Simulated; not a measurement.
Several starts with the same atoms were relaxed. H6NSi2 (charge -1). Multiplicity 1 throughout.

Calculation: PBE0/def2-TZVPD, restricted as run.

```json
[
 {"": "A", "start": "N[SiH-][SiH3]", "first stationary point": "minimum", "final structure": "same bonds", "point group": "C1", "ΔE (kcal/mol)": "22.1"},
 {"": "B", "start": "[SiH3][N-][SiH3]", "first stationary point": "minimum", "final structure": "same bonds", "point group": "C2v", "ΔE (kcal/mol)": "0.0"},
 {"": "C", "start": "[SiH2-]N[SiH3]", "first stationary point": "minimum", "final structure": "same bonds", "point group": "C1", "ΔE (kcal/mol)": "16.4"},
 {"": "D", "start": "N[SiH2][SiH2-]", "first stationary point": "minimum", "final structure": "same bonds", "point group": "C1", "ΔE (kcal/mol)": "15.3"},
 {"": "E", "start": "[NH-][SiH2][SiH3]", "first stationary point": "minimum", "final structure": "same bonds", "point group": "C1", "ΔE (kcal/mol)": "26.5"}
]
```

ΔE is the electronic energy of the final structure above the lowest one found. Bonds are judged by distance (1.2 times the sum of covalent radii, 1.32 for bridging hydrogen, 1.5 where pieces are held stiffly; atoms across a flat four-ring of two O, N, S or halogen bridges, and doubly bridged s-block atoms, are not joined). A few starts can't show that the lowest structure is among them. Each isomer stands in the conformation that its start led to.
